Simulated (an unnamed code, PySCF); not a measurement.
Gd(HCS2)3 in two programs

Gd(HCS2)3 (singlet in the valence; each metal's 4f electrons, 7 of them, lie in its core potential, out of spins and levels), relaxed with PySCF 2.14.0, RKS B3LYP, Gd lcecp-1-SVP with ECP53, S def2-SVP, C def2-SVP, H def2-SVP; non-relativistic Hamiltonian with scalar-relativistic core potentials where named; density fitting; no spin-orbit coupling:

```xyz
13

Gd    0.0000    0.0000    0.0000
S     2.4047   -0.5650    1.4146
S     2.4047    0.5650   -1.4146
C     3.1461    0.0000    0.0000
H     4.2480    0.0000    0.0000
S    -0.7130    2.3651    1.4146
S    -1.6917    1.8000   -1.4147
C    -1.5730    2.7246    0.0000
H    -2.1240    3.6789    0.0000
S    -1.6917   -1.8000    1.4147
S    -0.7131   -2.3651   -1.4146
C    -1.5731   -2.7246    0.0000
H    -2.1240   -3.6789    0.0000
```

There the HOMO–LUMO gap is 4.20 eV. The 4f levels lie in the core potential and are missing.

The same geometry by the unnamed code (PBE, PAW with the 4f shell of lanthanides and the 5f shell of actinides in the valence, a periodic box with 9 Å of vacuum; gaps over both spins; site moments in spheres, but by Gaussian weights under spin-orbit coupling, so that the two can't be compared; unpaired electrons at the start: 7, along z under spin-orbit coupling; the open shells may stand above their lowest state):

```
spin-orbit coupling  U on f (eV)  gap (eV)  spin moment on Gd1 (μB)  orbital moment of its f shell (μB)  largest force component (eV/Å)
            without            0      1.97                     6.89                                   –                            0.22
            without            5      2.59                     6.99                                   –                            0.21
               with            5      2.55                     6.68                                0.03                            0.21
```

Question: What does the run with spin-orbit coupling and with U = 0 eV give?

Answer: gap (eV): 1.73, spin moment on Gd1 (μB): 6.58, orbital moment of its f shell (μB): 0.06, largest force component (eV/Å): 0.22. It took 100 s on 4 threads of Arm Neoverse V2 (shared host), peak memory 5.9 GiB.

Semilocal functionals tend to give orbital moments well under those of Hund's rules.

Without U the plane-wave gap ends on 4f levels, which the Gaussian run lacks; U moves filled and empty 4f levels apart, though the lowest empty ones can remain 4f.

The spin-orbit runs use fully relativistic datasets of their own, so changes of a few hundredths of an eV needn't come from the coupling.

An lcecp potential fixes the number of 4f electrons, so in runs with it no electron can move into or out of that shell.
